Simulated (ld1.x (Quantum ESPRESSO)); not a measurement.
## Transferability test, TM potential for magnesium

* Element: magnesium
* Generator: ld1.x (Quantum ESPRESSO) 7.5
* Type: norm-conserving Troullier–Martins (Kleinman–Bylander form)
* Functional: PBEsol
* Relativity: scalar-relativistic
* Frozen core: [He]
* Valence charge: 10
* Reference configuration: 2s2 2p6 3s1 3p1
* Partial waves: 2p (bound): rc 0.80 bohr; 2s (bound): rc 0.70 bohr
* Local potential: the s channel
* Core correction: Bessel-smoothed model core, default radius (core density twice the valence density)

Occupied shells without a wave of their own: 3p, 3s. They enter only through the test configuration that unscreens the potential, and ld1.x also counts them in the model core charge.

Energies are relative to the spin-unpolarised reference configuration 2s2 2p6 3s1 3p1; without spin polarisation the order of configurations can differ from experiment. Not all tests gave a result: 1 of 7 tests not solved or not reliable. The frozen-core shift is the all-electron ΔE with the core orbitals held at their reference shape minus the fully relaxed ΔE.

ld1.x takes every shell without a wave as core, so the model core holds the 3p, 3s electrons as well and exchange and correlation see them twice. This cancels in the reference configuration, but the file is broken for other ones, and its errors say nothing about a proper core correction.

```tsv
valence configuration	charge	ΔE all-electron (eV)	error AE − PS (meV)	frozen-core shift (meV)
2s2 2p6 3s2 3p0	0	-3.474	-13	0.0
2s2 2p6 3s0 3p0	+2	19.263	-990	0.0
2s2 2p5 3s2 3p0	+1	54.981	-139	+0.4
2s2 2p6 3s0 3p2	0	3.652	-58	0.0
2s2 2p6 3s0 3p1	+1	8.756	-174	0.0
2s1 2p6 3s2 3p0	+1	87.723	-204	+1.0
```

Levels in the configuration 2s2 2p6 3s2 3p0:

```
level  all-electron (eV)  pseudo (eV)
   2s            -79.593      -79.719
   2p            -46.551      -46.670
   3s             -4.679       -4.714
```

Run time: the run behind this took 1.4 s (wall time) on one thread (processor not recorded).
